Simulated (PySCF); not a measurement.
The same groups moved round the core (azulene boryl). All species are isolated molecules in the gas phase. One relaxed conformer stands for each flexible species; it need not be the lowest. Strings in code marks are SMILES. All members: neutral, multiplicity 1. Level: ωB97X-D3(BJ)/def2-TZVP // PBE0-D3(BJ)/def2-SVP (PySCF), beside PBE-D3(BJ)/def2-TZVP // PBE0-D3(BJ)/def2-SVP (PySCF) at the same geometries. 

```csv
species,"HOMO–LUMO gap, PBE (eV)","HOMO–LUMO gap, ωB97X-D3(BJ) (eV)"
`Bc1ccccc2cccc1-2` (H–B–C–C torsion 0°),1.48,6.70
`Bc1ccc2cccc-2cc1` (H–B–C–C torsion 0°),1.51,withheld
`Bc1cc2cccccc-2c1` (H–B–C–C torsion 0°),1.61,6.79
`Bc1cccc2cccc-2c1` (H–B–C–C torsion 0°),2.13,7.21
`Bc1ccc2cccccc1-2` (H–B–C–C torsion 0°),2.26,7.49
```

### Question
Fit y = a + b·x, y being the HOMO–LUMO gap at the first level, to the 4 complete rows by least squares, with x = the PBE value in eV. Give a, b and the rms residual, and predict the withheld value.

### Answer
Means of the 4 rows: x̄ = 1.87, ȳ = 7.0475 eV. Σ(x − x̄)² = 0.4394 and Σ(x − x̄)(y − ȳ) = 0.4173, so b = 0.950 and a = ȳ − b·x̄ = 5.271 eV. The rms residual is 0.057 eV. At x = 1.51 the line gives 6.71 eV. The run for `Bc1ccc2cccc-2cc1` (H–B–C–C torsion 0°) gave 6.64 eV, so the line is off by 0.07 eV, within twice the rms residual.

Codes: PySCF.
